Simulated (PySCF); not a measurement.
Someone meant to run BHANDHLYP/6-31G run with PySCF on C₄H₁₁O (SMILES CC[OH+]CC), charge +1, singlet, at a GFN2-xTB geometry.

PySCF was given this input:
```python
from pyscf import gto, scf, dft

mol = gto.M(
    atom='''
C    -2.25122591    0.06064377    0.65415840
C    -0.92094323   -0.60111306    0.37739847
O    -0.19153571    0.22143476   -0.60040475
C     1.21815747   -0.12630993   -0.83176286
C     2.13034916    0.35851705    0.27132340
H    -2.83503495   -0.57472438    1.31406160
H    -2.81596282    0.19697782   -0.26452301
H    -2.12406238    1.02290730    1.14611971
H    -0.32921228   -0.70936439    1.28912183
H    -1.05116939   -1.57576901   -0.09649083
H    -0.23597165    1.15534499   -0.29892657
H     1.25252396   -1.21057016   -0.94616196
H     1.46922585    0.34022352   -1.78746515
H     1.91906507   -0.12224610    1.22318911
H     3.15598729    0.11667346    0.00645505
H     2.06887200    1.43864206    0.39115389
''',
    basis='6-31g',
    charge=1,
    verbose=4,
)

mf = dft.RKS(mol)
mf = mf.define_xc_('0.5*HF + 0.5*B88, LYP', xctype='GGA')
mf.kernel()
```

Output, abridged:

```
PySCF version 2.14.0

[INPUT] verbose = 4
[INPUT] num. atoms = 16
[INPUT] num. electrons = 42
[INPUT] charge = 1
[INPUT] spin (= nelec alpha-beta = 2S) = 0
[INPUT] symmetry False subgroup None
[INPUT] Mole.unit = angstrom
[INPUT] Symbol           X                Y                Z      unit          X                Y                Z       unit  Magmom
[...]
nuclear repulsion = 200.975022098686
number of shells = 47
number of NR pGTOs = 154
number of NR cGTOs = 67
basis = 6-31g
ecp = {}

******** <class 'pyscf.dft.rks.RKS'> ********
method = RKS
initial guess = minao
damping factor = 0
level_shift factor = 0
DIIS = <class 'pyscf.scf.diis.CDIIS'>
diis_start_cycle = 1
diis_space = 8
diis_damp = 0
SCF conv_tol = 1e-09
SCF conv_tol_grad = None
SCF max_cycles = 50
direct_scf = True
direct_scf_tol = 1e-13
XC library pyscf.dft.libxc version 7.1.2
    S. Lehtola, C. Steigemann, M. J. T. Oliveira, and M. A. L. Marques,  SoftwareX 7, 1–5 (2018)
XC functionals = LDA,VWN
    P. A. M. Dirac,  Math. Proc. Cambridge Philos. Soc. 26, 376 (1930)
    F. Bloch,  Z. Phys. 57, 545 (1929)
    S. H. Vosko, L. Wilk, and M. Nusair,  Can. J. Phys. 58, 1200 (1980)
radial grids:
    Treutler-Ahlrichs [JCP 102, 346 (1995); DOI:10.1063/1.469408] (M4) radial grids

becke partition: Becke, JCP 88, 2547 (1988); DOI:10.1063/1.454033
pruning grids: <function nwchem_prune>
grids dens level: 3
symmetrized grids: False
atomic radii adjust function: <function treutler_atomic_radii_adjust>
small_rho_cutoff = 0
Set gradient conv threshold to 3.16228e-05
Initial guess from minao.
tot grids = 178448
init E= -217.988779595608
[...]
cycle= 1 E= -217.490394100691  delta_E= 0.498  |g|= 0.84  |ddm|= 3.43
[...]
cycle= 2 E= -217.040321888771  delta_E= 0.45  |g|= 1.74  |ddm|= 2.61
[...]
cycle= 3 E= -217.645699461528  delta_E= -0.605  |g|= 0.135  |ddm|= 1.48
[...]
cycle= 4 E= -217.648280728766  delta_E= -0.00258  |g|= 0.102  |ddm|= 0.248
[...]
cycle= 5 E= -217.650638062341  delta_E= -0.00236  |g|= 0.00882  |ddm|= 0.089
[...]
cycle= 6 E= -217.650663812602  delta_E= -2.58e-05  |g|= 0.00241  |ddm|= 0.0187
[...]
cycle= 7 E= -217.650665363374  delta_E= -1.55e-06  |g|= 0.000845  |ddm|= 0.00369
[...]
cycle= 8 E= -217.650665541505  delta_E= -1.78e-07  |g|= 8.71e-05  |ddm|= 0.000925
[...]
cycle= 9 E= -217.650665543711  delta_E= -2.21e-09  |g|= 1.83e-05  |ddm|= 0.000145
[...]
cycle= 10 E= -217.650665543775  delta_E= -6.42e-11  |g|= 1.02e-05  |ddm|= 3.01e-05
[...]
Extra cycle  E= -217.650665543725  delta_E= 5.05e-11  |g|= 1.76e-05  |ddm|= 2.7e-05
converged SCF energy = -217.650665543725
```

Q: Diagnose this run.

A: The hybrid was given through define_xc_ with an HF term. The run ends without an error, but the exact-exchange term is dropped: -217.65067 Eh against -233.76238 Eh for the correct input. Mend: mf.xc = 'bhandhlyp'.
```diff
 mf = dft.RKS(mol)
-mf = mf.define_xc_('0.5*HF + 0.5*B88, LYP', xctype='GGA')
+mf.xc = 'bhandhlyp'
 mf.kernel()
```
